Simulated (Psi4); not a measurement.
C₄H₉O (SMILES CCCC[O]), doublet, geometry from GFN2-xTB. Base run: CCSD(T)/STO-3G in Psi4.

The Psi4 input:
```
memory 2 GB

molecule {
0 2
  C     2.34449256   -0.09813638   -0.00073337
  C     0.88937594   -0.48778015   -0.21704361
  C    -0.04543918    0.71839659   -0.09204646
  C    -1.50354472    0.27416734   -0.25316904
  O    -2.00858632   -0.48751152    0.68447693
  H     2.65776752    0.64052160   -0.73593568
  H     2.48402591    0.32489821    0.99135532
  H     2.98696168   -0.97020344   -0.09670548
  H     0.58443175   -1.23051715    0.52249205
  H     0.77427526   -0.93476375   -1.20784599
  H     0.08186284    1.16614618    0.89499254
  H     0.19852652    1.46432205   -0.85103369
  H    -2.14713345    1.18699457   -0.35187235
  H    -1.66133505   -0.18719037   -1.26330719
}

set basis sto-3g
set reference uhf

energy('ccsd(t)')
print_variables()
```

The base run was repeated with changes; each row names its change, and settings that it needs were set with it.

| change | ΔE vs base (kcal/mol) | MP2 correlation (Eh) | basis functions | core-seconds (rough) | outcome |
|---|---|---|---|---|---|
| base | 0.000 | -0.22011 | 34 | 10 | converged |
| method = omp2 | (withheld) | -0.22005 | 34 | 10 | converged |
| puream = off | 0.000 | -0.22011 | 34 | 20 | converged |
| cc_type = df | - | - | - | - | input refused |
| method = mp3 | 15.72 | -0.22005 | 34 | 6 | converged |
| method = lccd | -0.549 | -0.22011 | 34 | 6 | converged |
| freeze_core = on | (withheld) | (withheld) | 34 | 10 | converged |
| puream = on | 0.000 | -0.22011 | 34 | 10 | converged |
| method = scs-mp2 | 32.99 | -0.22011 | 34 | 5 | converged |
| method = mp2.5 | 31.44 | -0.22005 | 34 | 6 | converged |

### Question
What belongs in the gaps?

### Answer

- method = omp2, ΔE vs base (kcal/mol): 46.44
- freeze_core = on, ΔE vs base (kcal/mol): 1.14
- freeze_core = on, MP2 correlation (Eh): -0.21810

Open shells are given as the SCF converged; they aren't shown to be the lowest states, and a large step between rows can be another state.

- cc_type = df: ended with `psi4.driver.p4util.exceptions.MissingMethodError: Method=ccsd(t) is not available for any derivative level under conditions CC_TYPE=DF, REFERENCE=UHF, FREEZE_CORE=FALSE, QC_MODULE=(auto). See https://psicode.org/psi4manual/master/introduction.html#ss-ccsd-prt-`
